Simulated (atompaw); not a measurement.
# Building the PAW (atompaw) potential for Cm (PBE, scalar-relativistic).

curium (Cm), PAW, made with atompaw 4.2.0.5 (PBE, scalar-relativistic). Core [Xe] 4f14 5d10, reference 5f7 6s2 6p6 6d1 7s1.5 7p0 (charge +0.5). Waves: 6s (bound); 7s (bound); 6p (bound); 7p (bound, empty); 6d (bound); 6d channel at 4 Ry; 5f (bound); 5f channel at -0.1 Ry. Local part: troulliermartins scheme with l = 4 at 0 Ry, radius 2.20 bohr. Core correction: smooth core density matched at 2.80 bohr. Augmentation charge: gaussian compensation charge, radius 2.35 bohr; PAW radius 3.00 bohr; waves and projectors: bloechl.

All-electron outer shells of the reference configuration (PBE, scalar-relativistic, ld1.x):

```csv
shell,level (eV),outermost node (bohr),outermost maximum (bohr)
5p,-250.55,0.38,0.65
5d,-124.10,0.40,0.73
6s,-59.12,0.72,1.23
6p,-29.02,0.82,1.49
5f,-9.86,0.40,0.91
7s,-7.12,1.60,3.19
6d,-4.79,0.98,2.22
7p,-3.19,2.05,4.47
```

Problem. Does the generator finish with these settings?

Solution. Yes, a potential is produced.

Problem. Estimate the cutoffs (Ry, on a coarse ladder) from which the occupation-weighted sum of valence levels, in a spherical-Bessel basis at the reference potential, stays within 10 and 1 mRy of its value at 400 Ry.

Solution. 50 Ry and 70 Ry.

Problem. Does the potential have ghost states?

Solution. No extra level below or beside the all-electron valence levels (s, p, d, f tested).

Problem. Is the overlap operator S = 1 + Σ q|β⟩⟨β| positive definite (Bessel basis up to 400 Ry)?

Solution. Yes: its lowest eigenvalue is 0.12 (s channel).

Time and hardware: the atompaw run behind this took 11 s of wall time on one thread (processor not recorded).
